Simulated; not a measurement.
Input (CCSD(T)/aug-cc-pVDZ):

Input:
```yaml
crystal:
  periodic: [false, false, false]
  atoms:
    - {symbol: C, position_ang: [1.18568515, -0.00032916, -0.46617828]}
    - {symbol: C, position_ang: [0.18032070, -0.08185939, 0.39341782]}
    - {symbol: O, position_ang: [-1.18095614, 0.08485778, -0.01543692]}
    - {symbol: H, position_ang: [2.14850649, -0.15859626, 0.05200681]}
    - {symbol: H, position_ang: [0.15785057, -0.27079231, 1.47459053]}
    - {symbol: H, position_ang: [-1.05474301, 0.24365758, -0.96653919]}
basis:
  gaussian:
    orbitals: aug-cc-pVDZ
total_charge: -1
magnetization: {spin_polarized: false}
correlation: {method: ccsd_t, electrons: outside_noble_gas}
output: {forces: true}
```

Output:

```
Functional definition: HF
integrals: 0.12 GiB planned
948 factors; integrals over basis functions are off by at most 8.3e-4 eV
mean field: 0.22 GiB planned
mean field evaluation 1: about -4140.5996 eV, gradient 2.9e1 eV
mean field evaluation 2: about -4140.6001 eV, gradient 2.9e1 eV
mean field evaluation 4: about -4143.2081 eV, gradient 3.6e0 eV
mean field evaluation 8: about -4143.2900 eV, gradient 2.3e-1 eV
mean field evaluation 16: about -4143.2783 eV, gradient 1.2e0 eV
mean field -4143.29060277 eV, -152.2631212284 hartree, gradient 2.2e-6 eV, S^2 0.000000; 0 other end points of the search recorded, 0 dependent functions left out
3 core orbitals not correlated
reference -4143.29060277 eV, -152.2631212284 hartree; 9, 9 occupied and 84, 84 virtual orbitals, 948 factors
densities: 0.53 GiB planned
second order -13.58571015 eV of doubles, -0.00000000 eV of singles
coupled cluster: 0.38 GiB planned
cycle   1  -13.65813402 eV  change   -7.2e-2 eV  update   1.0e-1
cycle   2  -14.03848099 eV  change   -3.8e-1 eV  update   3.3e-2
cycle   3  -14.15393383 eV  change   -1.2e-1 eV  update   2.2e-2
cycle   4  -14.15006664 eV  change    3.9e-3 eV  update   8.4e-3
cycle   5  -14.14597961 eV  change    4.1e-3 eV  update   5.0e-3
cycle   6  -14.14738332 eV  change   -1.4e-3 eV  update   2.1e-3
cycle   7  -14.14712083 eV  change    2.6e-4 eV  update   9.7e-4
cycle   8  -14.14673809 eV  change    3.8e-4 eV  update   4.1e-4
cycle   9  -14.14684080 eV  change   -1.0e-4 eV  update   1.9e-4
cycle  10  -14.14692108 eV  change   -8.0e-5 eV  update   7.5e-5
cycle  11  -14.14685307 eV  change    6.8e-5 eV  update   3.5e-5
cycle  12  -14.14687842 eV  change   -2.5e-5 eV  update   1.8e-5
cycle  13  -14.14688013 eV  change   -1.7e-6 eV  update   8.6e-6
cycle  14  -14.14688412 eV  change   -4.0e-6 eV  update   4.8e-6
perturbative correction -0.58409162 eV, -0.0214649710 hartree
the calculation of the forces begins
Total energy: -4158.02157850 eV, -152.8044746016 hartree
Atom 0 at     1.185685    -0.000329    -0.466178 Å, force     1.066662     0.149007    -1.266765 eV/Å
Atom 1 at     0.180321    -0.081859     0.393418 Å, force    -1.127016    -0.068470     0.833494 eV/Å
Atom 2 at    -1.180956     0.084858    -0.015437 Å, force    -0.373450     0.023391     0.014660 eV/Å
Atom 3 at     2.148506    -0.158596     0.052007 Å, force     0.390152    -0.055699     0.162112 eV/Å
Atom 4 at     0.157851    -0.270792     1.474591 Å, force     0.076576    -0.081086     0.429983 eV/Å
Atom 5 at    -1.054743     0.243658    -0.966539 Å, force    -0.032924     0.032857    -0.173485 eV/Å
Dipole moment:    -0.471765    -0.055203     0.499535 e Å
```
